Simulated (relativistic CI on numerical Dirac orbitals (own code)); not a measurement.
**What each ingredient does to the levels of Hs LXI**

Base calculation: Dirac-Coulomb-Breit CI, orbitals from a KLI potential per configuration, model QED, unscaled Slater integrals.

Configuration list (outside the closed core [Ar] 3d10): 4s2.4p6.4d10.4f2, 4s2.4p6.4d9.4f3, 4s2.4p5.4d10.4f3, 4s2.4p6.4d10.4f.5s, 4s2.4p6.4d10.4f.5p, 4s2.4p6.4d10.5s2, 4s.4p6.4d10.4f3, 4s2.4p6.4d9.4f2.5s, 4s2.4p6.4d10.5s.5p, 4s2.4p6.4d10.4f.5d, 4s2.4p6.4d9.4f2.5p, 4s2.4p6.4d10.4f.5f, 4s2.4p6.4d10.4f.5g, 4s2.4p6.4d10.5p.5d, 4s2.4p5.4d10.4f2.5s, 4s2.4p6.4d10.4f.6s, 4s2.4p6.4d10.4f.6p, 4s2.4p6.4d10.4f.6d, 4s2.4p6.4d10.4f.6f, 4s.4p6.4d10.4f.5s2, 4s2.4p6.4d10.4f.7s, 4s.4p6.4d10.4f2.5s, 4s2.4p6.4d10.4f.7p, 4s2.4p6.4d10.5s.5d, 4s2.4p6.4d9.5s2.5d, 4s2.4p6.4d10.5p2, 4s2.4p6.4d9.5s.5p2, 4p6.4d10.4f4, 4p6.4d9.4f5, 4p5.4d10.4f5, 4p6.4d9.4f4.5s, 4s2.4p6.4d10.5d2, 4s2.4p6.4d9.5s.5d2, 4p6.4d10.4f2.5s2, 4p6.4d9.4f3.5s2, 4p5.4d10.4f3.5s2, 4p6.4d10.4f.5s2.5p. Double excitations out of closed p, d and f shells are left out; levels of such configurations are missing from the list, as are those of other unlisted configurations, and high levels can miss mixing partners. These lack a partner that the ground configuration has and come out too high: 4s2.4p6.4d9.4f2.5p, 4s2.4p5.4d10.4f2.5s.

Variants: (1) P86 correlation estimate; (2) only the first configuration; (3) non-relativistic limit. Shifts of the energy above 4s2.4p6.4d10.4f2 3H_4, in eV, for the lowest level and the first level of each name with at least 55 % of one term (blank where a level changes its place among those of its configuration and J or its character, or is not in the variant):

```tsv
Level	Base	Δ(1)	Δ(2)	Δ(3)
4s2.4p6.4d10.4f2 3H_4	0.000	0.000	0.000	0.000
4s2.4p6.4d10.4f2 3F_2	6.313	0.000	+0.251	-3.063
4s2.4p6.4d10.4f2 3P_0	22.917	0.000	+0.469	-7.565
4s2.4p6.4d10.4f2 3H_5	36.676	0.000	-0.007	-36.676
4s2.4p6.4d10.4f2 3F_3	40.311	0.000	+0.141	-37.061
4s2.4p6.4d10.4f2 1I_6	47.737	0.000	+0.190	
4s2.4p6.4d10.4f2 3P_1	52.938	0.000	+0.505	-37.585
4s2.4p6.4d10.4f2 3H_6	77.166	0.000	+0.061	
4s2.4p6.4d10.4f2 3F_4	78.076	0.000	+0.058	
4s2.4p6.4d10.4f2 1S_0	103.905	0.000	+0.340	-67.454
4s2.4p6.4d9.4f3 5G°_2	374.977	+0.212		-18.337
```

At this charge energies of transitions that change n are usually good to better than 1 %, and those within a shell (Δn = 0) to a few per cent.

Ionisation energy from the two ground configurations alone: base 3779.38 eV; P86 correlation estimate 3783.96 eV.

LS names give the leading component of a level, which can be under half, so a name can repeat, a term be missing and a line seem to break the LS rules.

Cost: 4 timed runs behind this took 0.08 to 12 s of wall time each, on one thread of Arm Neoverse V1. The hosts were shared, so the times are rough.
